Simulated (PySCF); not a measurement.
B(F)(Me)(SMe) (C2H6BFS), SMILES CSB(C)F. Atoms are numbered in the order given.

```xyz
11

B      0.0321     0.8195     0.0000
F      0.9108     1.8258     0.0000
C     -1.4936     1.1640     0.0000
H     -2.1754     0.3048     0.0000
H     -1.7184     1.7885    -0.8812
H     -1.7184     1.7885     0.8812
S      0.7903    -0.8156     0.0000
C     -0.6231    -1.9538     0.0000
H     -1.2404    -1.8265     0.8990
H     -0.2088    -2.9703     0.0000
H     -1.2404    -1.8265    -0.8990
```

The structure is a stationary point at PBE0-D3(BJ)/def2-SVP. The values are those of a single conformer.

Level of theory: M06-2X/def2-TZVP (PySCF).

ESP charges are fitted to the potential on shells at 1.4 to 2.0 van der Waals radii. Atomic charges (e):

```csv
atom,Mulliken,IAO,Löwdin,ESP fit,meta-Löwdin
B1,0.30,0.41,(withheld),0.55,0.34
F2,-0.26,-0.34,(withheld),-0.28,-0.31
C3,-0.48,-0.60,-0.28,-0.57,-0.48
H4,0.14,0.15,0.14,0.13,0.12
H5,0.16,0.17,0.16,0.15,0.14
H6,0.16,0.17,0.16,0.15,0.14
S7,-0.09,0.07,0.68,-0.22,0.05
C8,-0.44,-0.50,(withheld),-0.42,-0.39
H9,0.17,0.15,0.11,0.15,0.13
H10,0.17,0.17,0.12,0.20,0.14
H11,0.17,0.15,0.11,0.15,0.13
```

Problem. Complete the blanks. (Estimate from the structure and the level; the computed values follow.)

Solution. 
- B1, Löwdin: -1.02
- F2, Löwdin: 0.31
- C8, Löwdin: -0.49

Computed Mayer and Wiberg (Löwdin basis) orders of the bonds:
```csv
bond,Mayer,Wiberg
B1–F2,1.12,2.04
B1–C3,1.03,1.36
C3–H4,0.96,0.87
C3–H5,0.94,0.85
C3–H6,0.94,0.85
B1–S7,1.37,1.84
S7–C8,0.98,1.38
C8–H9,0.95,0.94
C8–H10,0.96,0.93
C8–H11,0.95,0.94
```
